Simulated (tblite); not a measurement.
Species: C4H8FNSi2.
SMILES with atom numbers: `[N:1]#[C:2][C@@H:3]1[CH2:4][SiH2:5][SiH2:6][C@@H:7]1[F:8]` (hydrogens: H9 on C3; H10, H11 on C4; H12, H13 on Si5; H14, H15 on Si6; H16 on C7)

Cartesian coordinates in Å at the GFN2-xTB level; atoms count from 1:
```xyz
16
C4H8FNSi2 angstrom
N      2.4215   -2.5801    0.0151
C      1.6370   -1.7704    0.2057
C      0.6415   -0.7460    0.4240
C     -0.6640   -1.1218   -0.2957
Si    -1.9062    0.3346   -0.1475
Si    -0.2520    1.9334    0.1596
C      1.1611    0.6210   -0.0475
F      1.4634    0.5503   -1.4014
H      0.4679   -0.6724    1.5063
H     -0.4353   -1.3136   -1.3461
H     -1.0497   -2.0544    0.1166
H     -2.7759    0.0973    1.0130
H     -2.7480    0.3919   -1.3438
H      0.0073    2.9804   -0.8252
H     -0.0829    2.4995    1.5044
H      2.1067    0.8593    0.4509
```

Calculated harmonic vibrations of the isolated species, GFN2-xTB (tblite), most abundant isotopes, no scaling. Errors from tens to a few hundred cm⁻¹ against measured bands are possible. Modes of hydrogen on silicon can be 10 to 20 % off. One conformer, not necessarily the lowest.

Harmonic wavenumbers (cm⁻¹): 67.6, 96.2, 126.1, 195.6, 225.1, 309.0, 317.7, 338.1, 425.7, 437.2, 457.8, 502.1, 522.7, 553.4, 591.7, 612.1, 655.2, 723.1, 744.4, 768.9, 794.0, 805.9, 881.6, 987.6, 1027.8, 1076.4, 1101.2, 1184.5, 1206.3, 1255.8, 1283.0, 1298.9, 1477.1, 2199.4, 2210.7, 2250.3, 2282.6, 2403.3, 2899.8, 2924.4, 2980.0, 2997.0.

A = 2287, B = 1080, C = 848.4 MHz; mass 145.018 u (most abundant isotopes); point group C1, symmetry number 1.

Question: What is the zero-point energy?

Answer: Half the sum of the wavenumbers: 23099 cm⁻¹ = 66.04 kcal/mol.

Question: What is S at 298.15 K and 1 bar for an ideal gas of classical rigid rotors and harmonic oscillators?

Answer: Translation 40.85, rotation 29.42, vibration 26.13: S = 96.4 cal/(mol K).

Question: And Cp and H(298.15 K) − H(0)?

Answer: Cp = 39.42 cal/(mol K), of which vibrations give 31.47 (their classical limit is 42 R = 83.5); H(298.15 K) − H(0) = 6.82 kcal/mol without the zero-point energy, 4.45 from vibrations.

Question: Which modes carry the vibrational entropy at 298.15 K?

Answer: 67.6 cm⁻¹: 4.22; 96.2 cm⁻¹: 3.53; 126.1 cm⁻¹: 3.00; 195.6 cm⁻¹: 2.17; 225.1 cm⁻¹: 1.92; 309.0 cm⁻¹: 1.37 cal/(mol K); the other 36 give 9.91 together.

Question: What must be added to the electronic energy to get the Gibbs energy at 298.15 K and 1 bar?

Answer: ZPE + [H(298.15 K) − H(0)] − T·S = 66.04 + 6.82 − 28.74 = 44.12 kcal/mol.

Hindered rotation and anharmonicity are outside this model. Other conformers, if any are populated, would add a mixing term that is left out. The structure is chiral; the term R ln 2 for an equal mix with its mirror image is left out.

Timing: the GFN2-xTB harmonic vibrations run behind this (16 atoms in its input) took 1.4 s (wall time) on one thread of Intel Xeon Platinum 8488C. The host was shared with other jobs, which can slow a run.
